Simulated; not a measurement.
Db3.25+, 101.75 electrons, occupied as [Rn] 5f14 6d0.25 7s1.5 (fractional occupations, a model configuration).

All-electron calculation, scalar-relativistic Kohn-Sham, PBE, spin-unpolarised, spherical densities, finite nucleus; Fermi nuclear charge, rms radius 5.96 fm (estimated from 0.836 A^(1/3) + 0.57 fm). Program: a radial shooting solver on a logarithmic mesh with Libxc functionals.

Energy parts (hartree):
part                        energy
total                  -39446.2210
kinetic                 49648.3494
electron-nucleus      -102716.5893
Hartree                 14224.2845
exchange-correlation     -602.2656

Orbitals (lengths in bohr, moments of r in powers of bohr; r(max) is where P^2 peaks):
orbital	occ.	eigenvalue (hartree)	<r^2>	r(max)
1s	2	-5940.981	0.0001756	0.006214
2s	2	-1173.512	0.002575	0.03880
2p	6	-920.0770	0.002515	0.03476
3s	2	-309.3566	0.01660	0.1112
3p	6	-240.9893	0.01901	0.1176
3d	10	-193.5622	0.01607	0.09689
4s	2	-85.71755	0.07467	0.2463
4p	6	-63.52169	0.09123	0.2703
4d	10	-45.44429	0.09840	0.2727
4f	14	-27.76734	0.09104	0.2316
5s	2	-21.47131	0.2971	0.4962
5p	6	-14.24349	0.3900	0.5605
5d	10	-7.89448	0.5164	0.6209
5f	14	-2.09375	0.9437	0.7216
6s	2	-4.30899	1.363	1.021
6p	6	-2.55906	2.146	1.242
6d	0.25	-1.17839	4.483	1.682
7s	1.5	-1.18481	7.295	2.354

The highest occupied level is 6d at -32.066 eV. The electron density at the nucleus is 2.137e+07 e/bohr^3 (large components only). The density falls to 0.001 e/bohr^3 at r = 3.87 bohr. Summed over all electrons, <r^2> = 52.26 bohr^2, which gives a Langevin (diamagnetic) susceptibility term of -41.4 x 10^-6 cm^3/mol.

Run on one thread of a shared host, so times are rough (Arm Neoverse V2): 0.19 s of CPU time, 0.19 s wall, 15 iterations on 2289 mesh points.
